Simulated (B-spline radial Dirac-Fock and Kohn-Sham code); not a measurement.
# Pu: scattering cross sections and density moments

System: the free plutonium atom, [Rn] 5f8 (an excited configuration).

Input of the calculation (task.json; shells as n, l, electrons):

```json
{"items": [{
  "Z": 94,
  "q": 0,
  "cfg": [[1, 0, 2], [2, 0, 2], [2, 1, 6], [3, 0, 2], [3, 1, 6], [3, 2, 10], [4, 0, 2], [4, 1, 6], [4, 2, 10], [4, 3, 14], [5, 0, 2], [5, 1, 6], [5, 2, 10], [5, 3, 8], [6, 0, 2], [6, 1, 6]],
  "A": 244,
  "rrms": 5.8948,
  "do": ["scatter"],
  "s": [0.0, 0.05, 0.1, 0.15, 0.2, 0.25, 0.3, 0.35, 0.4, 0.45, 0.5, 0.6, 0.7, 0.8, 0.9, 1.0, 1.1, 1.2, 1.4, 1.6, 1.8, 2.0, 2.5, 3.0, 3.5, 4.0, 5.0, 6.0],
  "pz": [0, 0.1, 0.2, 0.3, 0.4, 0.5, 0.6, 0.8, 1.0, 1.2, 1.4, 1.6, 1.8, 2.0, 2.5, 3.0, 4.0, 5.0, 7.0, 10.0, 15.0, 20.0, 30.0, 40.0, 60.0, 100.0],
  "hv_scatter": [1000, 5000, 8047.8, 10000, 17479.3, 20000, 30000, 100000]
}]}
```

Command: `python xray_run.py task.json out`

These are calculated numbers from a radial B-spline solver; the model is Dirac-Fock densities.

```
Sum of ⟨r⟩                          : 58.78 bohr
Sum of ⟨r²⟩                         : 123.4 bohr²
Sum of ⟨1/r⟩                        : 818.16 per bohr
Langevin diamagnetic susceptibility : -97.7 × 10⁻⁶ cm³/mol
Lamb shielding (α²/3)Σ⟨1/r⟩         : 14520 ppm
```

Coherent scattering is the Thomson cross section weighted by f₀², without anomalous dispersion; incoherent scattering is Klein-Nishina weighted by S. The Lamb formula is the non-relativistic shielding expression. Electron correlation is left out.

```
hν (keV)  coherent (b)  incoherent (b)  incoherent per electron (b)
       1          5626           1.785                       0.0190
       5          3684           10.23                        0.109
  8.0478          2713           14.98                        0.159
      10          2280           17.53                        0.187
 17.4793          1313           24.84                        0.264
      20          1121           26.57                        0.283
      30         661.3           31.44                        0.335
     100         105.5           38.35                        0.408
```
